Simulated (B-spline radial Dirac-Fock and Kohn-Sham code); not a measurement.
The M5-N45N45 Auger spectrum of Ra⁶⁺

System: Ra⁶⁺ in the configuration [Xe] 4f14 5d10 6s2 6p2.

Input of the calculation (task.json; shells as n, l, electrons):

```json
{"items": [{
  "Z": 88,
  "q": 6,
  "cfg": [[1, 0, 2], [2, 0, 2], [2, 1, 6], [3, 0, 2], [3, 1, 6], [3, 2, 10], [4, 0, 2], [4, 1, 6], [4, 2, 10], [4, 3, 14], [5, 0, 2], [5, 1, 6], [5, 2, 10], [6, 0, 2], [6, 1, 2]],
  "A": 226,
  "rrms": 5.7211,
  "do": ["binding", "quiet", "double"]
}]}
```

Run with: `python xray_run.py task.json out`

The computed values come from a radial atomic solver: Dirac-Fock (average of configuration) total-energy differences with a finite nucleus, the Breit interaction including its frequency dependence, and self-energy and vacuum-polarisation corrections. The two-hole levels come from diagonalising the Coulomb interaction among the jj configurations; intensities are independent-particle Coulomb rates. Kinetic energies are from the vacuum level. The model has no electron correlation. Open outer shells are spectators and are not coupled to the holes.

| kinetic energy (eV) | J | leading jj holes (weight) | leading LS term (weight) | intensity (%) |
| --- | --- | --- | --- | --- |
| 1698.5 | 0 | N4N4 (0.99) | ¹S0 (0.51) | 0.3 |
| 1709.7 | 2 | N4N4 (0.99) | ³F2 (0.60) | 0.6 |
| 1738.4 | 4 | N4N5 (0.99) | ¹G4 (0.86) | 21.6 |
| 1739.2 | 1 | N4N5 (1.00) | ³P1 (1.00) | 6.3 |
| 1741.2 | 2 | N4N5 (0.99) | ³P2 (0.51) | 9.8 |
| 1745.5 | 3 | N4N5 (1.00) | ³F3 (1.00) | 10.3 |
| 1764.8 | 0 | N5N5 (0.99) | ³P0 (0.51) | 5.5 |
| 1773.8 | 2 | N5N5 (1.00) | ¹D2 (0.49) | 19.0 |
| 1777.8 | 4 | N5N5 (0.99) | ³F4 (0.86) | 26.6 |

The strongest line, by its leading LS label ³F4, lies at 1777.8 eV. The mean weight of the leading component is 0.99 in jj and 0.71 in LS coupling, so jj labels describe these levels better.

Run: 47 s of CPU time on 1 thread of Neoverse-V2 (shared host), peak memory 0.61 GiB.
